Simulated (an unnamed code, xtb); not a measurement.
One start, two levels: Al2H4O5 (intended: SMILES [OH][Al]([OH])[O][Al]([OH])[OH]), H9 moved onto O6.

```xyz
11

O      0.0269    -2.8330     2.0742
Al     0.6958    -1.7938     0.7039
O      2.3150    -2.3397     0.0014
O      0.4590     0.0278     0.8820
Al    -0.2696     0.7321    -0.6621
O      0.6693     2.0560    -1.4974
O     -2.1092     0.9104    -0.6389
H     -0.9600    -2.7427     2.0896
H      0.5407     2.6513    -0.6792
H      0.9334     1.8358    -2.4217
H     -2.3012     1.4958     0.1482
```
Charge 0, spin multiplicity 1.

With GFN2-xTB as run in xtb 6.7.1 the first stationary point (very flat minimum (lowest mode 3 cm⁻¹; its symmetry is not resolved)) lies 176.7 kcal/mol below the start; it is the intended molecule with like atoms exchanged; point group C1.

What does PBE0/def2-TZVP, restricted in the unnamed code give from the same start?

A different structure: the first stationary point (minimum) lies 185.2 kcal/mol below the start; H9 stays on O6 and an Al₂O₂ ring closes (relative to the intended molecule: lost O3–H9; formed O3–Al5, O6–H9); point group C1.
Bonds (Å): O1–Al2 1.685, O1–H8 0.955, Al2–O3 1.720, Al2–O4 1.723, O3–Al5 1.767, O4–Al5 1.750, Al5–O6 1.949, Al5–O7 1.710, O6–H9 0.967, O6–H10 0.967, O7–H11 0.954; angles (°): Al2–O1–H8 123.0, O1–Al2–O3 131.4, O1–Al2–O4 134.0, O3–Al2–O4 94.6, Al2–O3–Al5 86.4, Al2–O4–Al5 86.9, O3–Al5–O4 92.0, O3–Al5–O6 95.7, O3–Al5–O7 130.7, O4–Al5–O6 117.5, O4–Al5–O7 127.4, O6–Al5–O7 90.6, Al5–O6–H9 107.1, Al5–O6–H10 105.7 (the first ones only). PBE0: Another start of this set ends 15.0 kcal/mol lower at this level (the intended structure, SMILES [OH][Al]([OH])[O][Al]([OH])[OH]; Cs). Bonds are judged by distance (1.2 times the sum of covalent radii, 1.32 for bridging hydrogen, 1.5 where pieces are held stiffly; atoms across a flat four-ring of two O, N, S or halogen bridges, and doubly bridged s-block atoms, are not joined).
